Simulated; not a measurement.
The structure below was handed to an optimiser as a first guess. [boric acid]+ (intended: bonds 3 B–O, 3 H–O), positions of B2 and O3 exchanged.

```xyz
7

O     -1.2319    -0.9450    -0.0565
B     -0.2066     1.1461     0.1252
O     -0.0974    -0.2141    -0.0177
O      1.0815    -0.8787    -0.1214
H     -2.0242    -0.4148     0.0210
H      0.6032     1.6527     0.1528
H      1.8754    -0.3461    -0.1035
```
Charge +1, spin multiplicity 2.

Method: B3LYP (VWN5)-D3(BJ)/def2-TZVP, unrestricted as run.

After 30 energy evaluations the energy has fallen by 196.1 kcal/mol and it rearranges. Against the start: No longer counted as bonds: O3–O4 (1.36 → 2.38 Å). Newly counted as bonds: B2–O4 (2.41 → 1.30 Å). The end point (Cs): minimum.

Final geometry:
```xyz
7

O     -1.3751    -0.8504    -0.0736
B      0.5441     0.5825     0.0515
O     -0.9831     0.3986     0.0410
O      1.2033    -0.5343    -0.0533
H     -2.3661    -0.7967    -0.0642
H      0.8044     1.7248     0.1549
H      2.1725    -0.5244    -0.0565
```

Another start of this set ends 76.6 kcal/mol lower at this level (the intended structure, bonds 3 B–O, 3 H–O; C1). At the end point <S²> = 0.75. Bonds are judged by distance (1.2 times the sum of covalent radii, 1.32 for bridging hydrogen, 1.5 where pieces are held stiffly; atoms across a flat four-ring of two O, N, S or halogen bridges, and doubly bridged s-block atoms, are not joined).
